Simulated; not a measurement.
cis-V(H2O)2(ox)2 (C₄H₄O₁₀V). The state is a doublet with charge 0. Geometry PBE-D4/def2-SVP; atoms count from 1.

```xyz
19

C     1.9854   -1.8853    0.4091
C     1.1852   -2.3899   -0.8531
C    -0.5134    2.6139    0.8654
C     0.4453    2.7078   -0.3835
O    -1.3480   -1.1597    1.2921
O    -1.7530    0.1187   -1.3278
O     1.3807   -0.7759    0.8803
O     2.9559   -2.4277    0.8667
O     1.4555   -3.3904   -1.4641
O     0.1875   -1.5304   -1.1202
O    -0.7924    1.3238    1.1158
O    -0.9103    3.5683    1.4811
O     0.8979    3.7302   -0.8253
O     0.6393    1.4627   -0.8656
V    -0.0473   -0.0150   -0.0038
H    -1.7668   -0.4208    1.7891
H    -0.7894   -1.6182    1.9545
H    -1.6476   -0.7272   -1.8191
H    -1.5645    0.8151   -1.9915
```

Single mean-field runs in def2-TZVP are fitted with def2-universal-jkfit.

Question: Estimate the Mulliken populations from the PBE0/def2-TZVP orbitals of the program.

Answer: 
```tsv
atom	charge (e)	spin (α − β)	d electrons
C1	0.27	0.00	–
C2	0.29	0.00	–
C3	0.29	0.00	–
C4	0.27	0.00	–
O5	-0.51	-0.01	–
O6	-0.51	-0.01	–
O7	-0.40	-0.02	–
O8	-0.23	0.01	–
O9	-0.24	-0.01	–
O10	-0.42	-0.03	–
O11	-0.42	-0.03	–
O12	-0.24	-0.01	–
O13	-0.23	0.01	–
O14	-0.40	-0.02	–
V15	0.94	1.12	3.19
H16	0.39	0.00	–
H17	0.38	0.00	–
H18	0.39	0.00	–
H19	0.38	0.00	–
```
Mulliken values depend strongly on the basis.

Question: Where does the spin sit?

Answer: Summed by element: C 0.00, O -0.13, V 1.12, H 0.01, of 1 unpaired in all. Largest on single atoms: V15 1.12, O10 -0.03, O11 -0.03.

Question: And the Mayer bond orders between heavy atoms (over 0.3)?

Answer: O5–V15 0.42 (2.16 Å); O6–V15 0.42 (2.16 Å); O7–V15 0.92 (1.84 Å); O10–V15 0.80 (1.90 Å); O11–V15 0.79 (1.90 Å); O14–V15 0.92 (1.84 Å); C1–C2 0.88 (1.58 Å); C1–O7 1.11 (1.35 Å); C1–O8 2.14 (1.20 Å); C2–O9 2.13 (1.20 Å); C2–O10 1.16 (1.34 Å); C3–C4 0.88 (1.58 Å); C3–O11 1.16 (1.34 Å); C3–O12 2.12 (1.20 Å); C4–O13 2.14 (1.20 Å); C4–O14 1.11 (1.35 Å).
